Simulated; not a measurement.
Reactions of `C[C](F)(F)[GeH3]`.

Computed with an electronic-structure code on PBE0-D4/def2-TZVP structures; ΔE is electronic, products minus reactants. CCSD(T)/CBS adds triple-zeta CCSD(T) − MP2 to the extrapolated MP2 energy (def2 sets, frozen cores). This one scheme is used for every species. For Br, Ge outer-core shells are correlated without core-valence functions, which leaves a few kJ/mol of doubt a bond. Scalar relativity is left out up to krypton. Each species was taken in one conformer, which may not be the lowest.

| reaction | CCSD/CBS(def2) (kJ/mol) |
| --- | --- |
| `C[C](F)(F)[GeH3]` + `OB(F)Br` → `COB(F)Br` + `F[CH](F)[GeH3]` | 82 |
| `C[C](F)(F)[GeH3]` + `F[SiH2]F` → `F[SiH](F)[GeH3]` + `CC(F)F` | -45 |
| `C[C](F)(F)[GeH3]` + `N[SiH](S)Cl` → `CS[SiH](N)Cl` + `F[CH](F)[GeH3]` | 44 |
| `C[C](F)(F)[GeH3]` + `N[SiH](F)F` → `F[SiH](F)[NH][GeH3]` + `CC(F)F` | -52 |
| `C[C](F)(F)[GeH3]` + `N[SiH](O)F` → `O[SiH](F)[NH][GeH3]` + `CC(F)F` | -50 |
| `C[C](F)(F)[GeH3]` + CH₃OH → `C[O][GeH3]` + `CC(F)F` | -62 |
| `C[C](F)(F)[GeH3]` + `N[SiH2][SiH3]` → `[SiH3][SiH2][NH][GeH3]` + `CC(F)F` | -52 |
| `C[C](F)(F)[GeH3]` + `[OH][GeH]([Cl])[Cl]` → `[Cl][GeH]([Cl])[GeH3]` + `CC(O)(F)F` | -21 |
| `C[C](F)(F)[GeH3]` + H₂O → `O[C](F)(F)[GeH3]` + CH₄ | 13 |
| `C[C](F)(F)[GeH3]` + `C=CC` → `C=C[CH2][GeH3]` + `CC(F)F` | -28 |

Give the CCSD(T)/CBS values in the same order. (Estimate.)

The program gave: 83, -43, 44, -50, -48, -60, -50, -19, 12, -27 kJ/mol.

Largest T1 diagnostic: 0.012, for `O[C](F)(F)[GeH3]`.

Wall-clock times of runs on species here (3 to 13 atoms): PBE0-D4/def2-TZVP relaxation (25 runs), 0.8 to 42 s each on 2 to 4 threads, plus one NVIDIA H100 GPU for one of the runs; PBE0-D4/def2-TZVP vibrational analysis (21 runs), 0.8 s to 2.6 min each on 2 to 4 threads, plus one NVIDIA H100 GPU for one of the runs. They ran on various AMD EPYC, Arm Neoverse and Intel Xeon processors (where recorded). Some hosts and some GPUs were shared, and the program was a development build.
